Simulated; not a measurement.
Start from `N#CO[SiH3]` and change one element to get `N#CS[SiH3]`.

PBE0-D4/def2-TZVP geometries, multiplicity 1.

```tsv
property	`N#CO[SiH3]`
HOMO–LUMO gap (PBE/def2-TZVPP) / eV	5.49
HOMO energy (PBE/def2-TZVPP) / eV	-7.37
size of the dipole moment (PBE/def2-TZVPP) / D	4.60
zero-point energy (PBE0-D4/def2-TZVP) / kJ/mol	100.1
HOMO energy (B3LYP/def2-TZVPP) / eV	-8.53
LUMO energy (B3LYP/def2-TZVPP) / eV	-1.22
```

Problem. What does the change do to each property? (Estimate.)

Solution. The calculation gave: 
| property | `N#CS[SiH3]` | shift |
| --- | --- | --- |
| HOMO–LUMO gap (PBE/def2-TZVPP) / eV | 5.07 | -0.42 |
| HOMO energy (PBE/def2-TZVPP) / eV | -6.87 | 0.50 |
| size of the dipole moment (PBE/def2-TZVPP) / D | 3.88 | -0.72 |
| zero-point energy (PBE0-D4/def2-TZVP) / kJ/mol | 92.1 | -8.0 |
| HOMO energy (B3LYP/def2-TZVPP) / eV | -7.83 | 0.70 |
| LUMO energy (B3LYP/def2-TZVPP) / eV | -1.10 | 0.12 |

With PBE0 the HOMO rises by 0.71 eV and the LUMO rises by 0.10 eV, so the gap narrows by about 0.61 eV. PBE moves the HOMO by 0.50 eV and ωB97M-V by 0.92 eV. Dipoles are sizes alone; their direction can turn.

B3LYP here is the variant with VWN-RPA as its local correlation; programs differ in this.

Positive LUMOs are unbound, so they and the gaps depend on the basis.

Wall-clock times of runs on species here (7 atoms): PBE0-D4/def2-TZVPP single point (2 runs), 2.1 to 2.2 s each; B97M-V/def2-TZVPP single point (2 runs), 4.2 to 8 s each; PBE0-D4/def2-TZVP relaxation (2 runs), 17 s each; PBE0-D4/def2-TZVP vibrational analysis (2 runs), 74 to 98 s each. They ran on 2 threads of Arm Neoverse V1 or Intel Xeon Platinum 8488C. The hosts were shared with other jobs. The program was a development build.
